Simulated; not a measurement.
Someone proposes this structure and relaxes it. ScCl3, start shape: T-shaped.

```xyz
4

Sc    -0.6570     0.0000     0.0000
Cl    -0.6570     0.0000     2.6280
Cl    -0.6570     0.0000    -2.6280
Cl     1.9710     0.0000     0.0000
```
Charge 0, spin multiplicity 1.

The numbers are results of PBE-D3(BJ)/def2-TZVP, restricted as run, not measurements.

After 7 energy evaluations the energy has fallen by 56.1 kcal/mol and the intended bonds are there, in a shape that is trigonal planar. The end point (D3h): minimum.

Final geometry:
```xyz
4

Sc     0.0000     0.0000     0.0000
Cl    -1.1393     0.0000     1.9736
Cl    -1.1393     0.0000    -1.9736
Cl     2.2787     0.0000     0.0000
```

Bonds are judged by distance (1.2 times the sum of covalent radii, 1.32 for bridging hydrogen, 1.5 where pieces are held stiffly; atoms across a flat four-ring of two O, N, S or halogen bridges, and doubly bridged s-block atoms, are not joined).
